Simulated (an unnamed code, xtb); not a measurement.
Stretching the Ga1–H2 bond in BrGaH2 (SMILES [GaH2][Br]) (multiplicity 1 held, fragments rigid). Energies count from the point at 1.557 Å.
Geometry at that point (charge 0, multiplicity 1):
```xyz
4

Ga    -0.6273    -0.9764     0.1564
H     -0.0705    -1.9594     1.2286
H     -1.8960    -1.1018    -0.7382
Br     0.6118     0.9523    -0.1525
```

| level | energy at R = 4.984 Å (kcal/mol) | cost |
|---|---|---|
| GFN2-xTB | 88.01 | - |
| R-HF/cc-pVDZ | 158.93 | - |
| U-HF/cc-pVDZ | 62.94 | - |
| R-MP2/cc-pVDZ | 107.74 | - |
| U-MP2/cc-pVDZ | 75.61 | - |
| R-SCS-MP2/cc-pVDZ | 99.05 | - |
| U-SCS-MP2/cc-pVDZ | 78.09 | - |
| R-CCSD/cc-pVDZ | 86.63 | - |
| U-CCSD/cc-pVDZ | 78.50 | - |
| R-CCSD(T)/cc-pVDZ | 71.96 | - |
| U-CCSD(T)/cc-pVDZ | 78.45 | - |
| R-CCSDT/cc-pVDZ | 78.95 | - |
| R-CCSDT(Q)/cc-pVDZ | 78.28 | - |
| CASSCF(2,2)/cc-pVDZ | 73.12 | - |
| SC-NEVPT2 on CASSCF(2,2)/cc-pVDZ | 75.88 | ×1 |
| FIC-NEVPT4(SD) on CASSCF(2,2)/cc-pVDZ | 78.48 | ×1 |
| FIC-MRCISD on CASSCF(2,2)/cc-pVDZ | 78.65 | - |
| FIC-MRCISD+Q on CASSCF(2,2)/cc-pVDZ | 78.94 | ×1 |

The rows run from 62.94 (U-HF/cc-pVDZ) to 158.93 kcal/mol (R-HF/cc-pVDZ). In cc-pVDZ the value moves R-HF 158.93, R-MP2 107.74, R-CCSD 86.63, R-CCSD(T) 71.96, a shift of -86.96 from R-HF to R-CCSD(T). At this stretch R-CCSD ends too high and R-CCSD(T) too low, which is a failure of these methods on a closed-shell reference and not the bond's true energy: U-CCSD(T), R-CCSDT(Q) and FIC-MRCISD+Q give 78.45, 78.28 and 78.94 kcal/mol in the same basis.

R- and RO- levels are restricted; in cc, def2 and unpolarised 6-31G sets they are followed outwards from rest. U- levels take the lowest unrestricted solution at each point, which mixes spins at long bonds. Active spaces are followed from a long bond inwards. Levels need not reach the same state.

Frozen-core correlation. Filled d and f shells under p-block atoms count as core.

Doubts at one or more of the structures used: a restricted determinant that unrestricted orbitals would lower (R-HF/cc-pVDZ, R-MP2/cc-pVDZ, R-SCS-MP2/cc-pVDZ, R-CCSD/cc-pVDZ, R-CCSD(T)/cc-pVDZ, R-CCSDT/cc-pVDZ, R-CCSDT(Q)/cc-pVDZ); a spin-contaminated determinant (U-HF/cc-pVDZ, U-MP2/cc-pVDZ, U-SCS-MP2/cc-pVDZ, U-CCSD/cc-pVDZ, U-CCSD(T)/cc-pVDZ); other coupled-cluster roots lie near (R-CCSD/cc-pVDZ, R-CCSD(T)/cc-pVDZ, R-CCSDT/cc-pVDZ, R-CCSDT(Q)/cc-pVDZ); T1 above 0.05 (R-CCSD/cc-pVDZ, R-CCSD(T)/cc-pVDZ, R-CCSDT/cc-pVDZ, R-CCSDT(Q)/cc-pVDZ).

Programs: unnamed code (Gaussian orbitals); xtb for the GFN methods. Each number belongs to the level named beside it. The GFN methods have no spin term and hold the electronic entropy of 300 K.

Costs are rough ratios of core time to FIC-MRCISD+Q on CASSCF(2,2)/cc-pVDZ (about 7 s over the structures, on one shared machine); a dash marks a level with no comparable run of its own.

The unnamed code is a program for electronic structure.
